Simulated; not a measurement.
The same path of GaH4N + H4Si (11 atoms, charge 0, multiplicity 1) was run twice with different band settings. Lost on the way: Si7–H11. Made: Ga1–Si7, N2–H11.

Theory: RKS PBE0-D4/def2-SVP.

Relaxed end points:

```xyz
11
Properties=species:S:1:pos:R:3
Ga 0.254 -0.127 0.554
N 0.004 -1.255 1.950
H -0.901 -1.580 2.265
H 0.749 -1.592 2.548
H 1.726 0.267 0.205
H -1.023 0.303 -0.246
Si -0.502 3.314 0.968
H -1.988 3.196 0.965
H -0.089 4.567 1.667
H 0.022 3.311 -0.428
H 0.080 2.146 1.710
```

```xyz
11
Properties=species:S:1:pos:R:3
Ga 0.193 0.605 0.194
N -0.135 -0.218 2.171
H -0.838 -0.957 2.138
H 0.726 -0.626 2.535
H 1.729 0.252 0.053
H -0.842 -0.291 -0.600
Si -0.401 2.912 0.616
H -1.818 3.060 1.102
H 0.448 3.534 1.691
H -0.275 3.801 -0.586
H -0.454 0.478 2.846
```

Common settings: spring 5.0 eV/Å²; optimiser quadratic models (default); start path through a guess of the saddle point; force threshold 0.05 eV/Å; iteration limit 60; end points relaxed.

| run | movable images | climbing image |
| --- | --- | --- |
| 1 | 7 | yes |
| 2 | 4 | no |

What does each run give, and how far can it be trusted?

Run 1: converged after 28 iterations, highest image 1.138 eV above the first end. A structure lower than the last end lies on the path between it and the top, so the climb from that side starts below the end, which may itself be a saddle point or a shallow side well. Neighbouring images differ by up to 1.6 eV, so the band resolves the path poorly. A vibrational analysis at the climbing image gives one clearly imaginary mode, 1346i cm⁻¹: a first-order saddle point.
Run 2: converged after 33 iterations, highest image 0.020 eV above the first end. A structure lower than the last end lies on the path between it and the top, so the climb from that side starts below the end, which may itself be a saddle point or a shallow side well. No image climbed, so the highest image needn't sit at the top of the path. A band with more images between the same ends climbed to 1.14 eV, so this one has probably stepped over the top.
The orbitals stay closed-shell, which can raise the energy where a bond breaks towards radicals; this wasn't checked here.

Wall times: PBE0-D4/def2-SVP relaxation (2 runs, 11 atoms), 31 to 70 s each; PBE0-D4/def2-SVP vibrational analysis, 2.1 min; PBE0-D4/def2-SVP path search (2 runs, 11 atoms), 6.1 to 9.1 min each. They ran on 2 threads of Arm Neoverse V1. Launch command: `dft run input.yaml --threads 2 --pin off --max-ram 3072MiB --backend cpu --events-out ev --progress --plain --runs-dir out`. Each time covers all that its run computed. The hosts were shared, so the times are rough. The program was a development build.
